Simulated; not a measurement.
Cu(C2H4)(CN) (C3H4CuN). The state is a singlet with charge 0. Geometry r2SCAN-D4/def2-SVP.

```xyz
9

Cu    0.511   -0.564   -0.180
C    -1.161    0.613   -0.259
C    -0.350    1.030    0.768
H    -1.119    1.089   -1.246
H    -1.995   -0.076   -0.082
H    -0.510    0.686    1.797
H     0.365    1.851    0.632
C     1.741   -1.895   -0.588
N     2.517   -2.733   -0.842
```

(1) Estimate the orbital energies around the gap (eV) with LDA (SPW92)/def2-TZVP, BLYP-D4/def2-TZVP, PBE0-D4/def2-TZVP, BHLYP-D4/def2-TZVP, CAM-B3LYP-D4/def2-TZVP.

## Answers

(1) 
```csv
orbital,LDA (SPW92)/def2-TZVP,BLYP-D4/def2-TZVP,PBE0-D4/def2-TZVP,BHLYP-D4/def2-TZVP,CAM-B3LYP-D4/def2-TZVP
HOMO−5,-7.76,-7.45,-9.43,-11.43,-10.95
HOMO−4,-7.55,-7.16,-9.34,-11.40,-10.87
HOMO−3,-7.54,-7.16,-9.10,-10.64,-10.60
HOMO−2,-7.30,-6.85,-8.18,-9.49,-9.58
HOMO−1,-7.05,-6.63,-8.11,-9.21,-9.56
HOMO,-6.86,-6.53,-8.05,-9.20,-9.51
LUMO,-3.73,-3.31,-2.53,-1.51,-1.45
LUMO+1,-0.83,-0.67,0.01,0.46,0.64
LUMO+2,-0.76,-0.43,0.56,1.61,1.59
LUMO+3,-0.09,0.21,1.17,1.86,2.03
LUMO+4,0.58,0.65,1.52,2.22,2.36
LUMO+5,0.80,0.85,1.83,2.60,2.76
```

Cost: 5 timed runs behind this (inputs of 9 atoms) needed 0.85 to 2.4 s of wall time each (median 2 s), on 4 threads of Arm Neoverse V2. The hosts were shared with other jobs. The program was a development build.
